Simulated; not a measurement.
**Two structures, one formula**

The two ends of one reaction step of C$_{2}$H$_{9}$AlO, singlet (PBE0-D4/def2-TZVP).

A:

| atom | x (Å) | y (Å) | z (Å) |
| --- | --- | --- | --- |
| Al1 | 0.2056 | -0.9844 | 0.7210 |
| C2 | 0.4771 | 1.8422 | -0.3557 |
| C3 | -1.4907 | -1.1192 | -0.2150 |
| O4 | 1.5916 | -1.5567 | -0.0905 |
| H5 | 0.2658 | 1.6549 | 0.7012 |
| H6 | 0.3582 | -0.5228 | 2.2349 |
| H7 | -0.4588 | 1.9423 | -0.9028 |
| H8 | 1.0741 | 1.0370 | -0.7907 |
| H9 | 1.0482 | 2.7679 | -0.4224 |
| H10 | -1.9825 | -2.0705 | 0.0150 |
| H11 | -2.1829 | -0.3246 | 0.0765 |
| H12 | -1.3566 | -1.0791 | -1.2990 |
| H13 | 2.4504 | -1.5868 | 0.3276 |

B:

```xyz
13
angstrom
Al 0.2679 -0.3302 -0.2107
C 0.6717 1.4972 -0.7738
C -1.5055 -1.1266 -0.2992
O 1.5278 -1.3832 0.2614
H -0.2236 0.6615 2.1395
H 0.1770 0.0456 2.2923
H -0.1603 2.1782 -0.5696
H 0.8514 1.5387 -1.8540
H 1.5631 1.9028 -0.2867
H -1.5619 -2.0531 0.2777
H -2.2783 -0.4464 0.0719
H -1.7738 -1.3707 -1.3328
H 2.4441 -1.1136 0.2840
```

Program: an electronic-structure code. Basis: def2-TZVPP. Cores are frozen in the correlated methods. B3LYP uses VWN-RPA correlation.

Which structure is lower at CCSD(T), and by how much? (Judge from chemistry; the value comes from the calculation.)

Computed: A, by 0.307 eV (electronic energy, against the other). By their contacts, A is a complex of CH₅AlO ([CH3][AlH][OH]) + CH₄ and B is a complex of C₂H₇AlO ([CH3][Al]([CH3])[OH]) + H₂.

All methods give the same order:

```json
{"method": "SPW92", "E(B) − E(A) (eV)": "0.278"}
{"method": "PBE-D4", "E(B) − E(A) (eV)": "0.266"}
{"method": "BLYP-D4", "E(B) − E(A) (eV)": "0.290"}
{"method": "r2SCAN-D4", "E(B) − E(A) (eV)": "0.275"}
{"method": "B97M-V", "E(B) − E(A) (eV)": "0.442"}
{"method": "PBE0-D4", "E(B) − E(A) (eV)": "0.299"}
{"method": "B3LYP-D4", "E(B) − E(A) (eV)": "0.319"}
{"method": "r2SCAN0-D4", "E(B) − E(A) (eV)": "0.299"}
{"method": "BHLYP-D4", "E(B) − E(A) (eV)": "0.368"}
{"method": "CAM-B3LYP-D4", "E(B) − E(A) (eV)": "0.340"}
{"method": "wB97X-V", "E(B) − E(A) (eV)": "0.324"}
{"method": "wB97M-V", "E(B) − E(A) (eV)": "0.293"}
{"method": "B2PLYP", "E(B) − E(A) (eV)": "0.314"}
{"method": "PBE-QIDH", "E(B) − E(A) (eV)": "0.302"}
{"method": "RPA on PBE", "E(B) − E(A) (eV)": "0.325"}
{"method": "HF", "E(B) − E(A) (eV)": "0.481"}
{"method": "MP2", "E(B) − E(A) (eV)": "0.263"}
{"method": "CCSD", "E(B) − E(A) (eV)": "0.337"}
{"method": "CCSD(T)", "E(B) − E(A) (eV)": "0.307"}
```

T1 diagnostic: at most 0.011.

Labels in which every atom is bracketed show which atoms are joined, not bond orders.

For scale, one of the runs: CCSD(T)/def2-TZVPP, 261 basis functions, launched by `dft run in.yaml --threads 3 --pin off --events-out ev --progress --plain --max-ram 6092MiB`. Time: 2.6 min of wall clock on 3 CPU threads of an Intel Xeon; the host was shared. Peak host memory: 2.5 GiB.
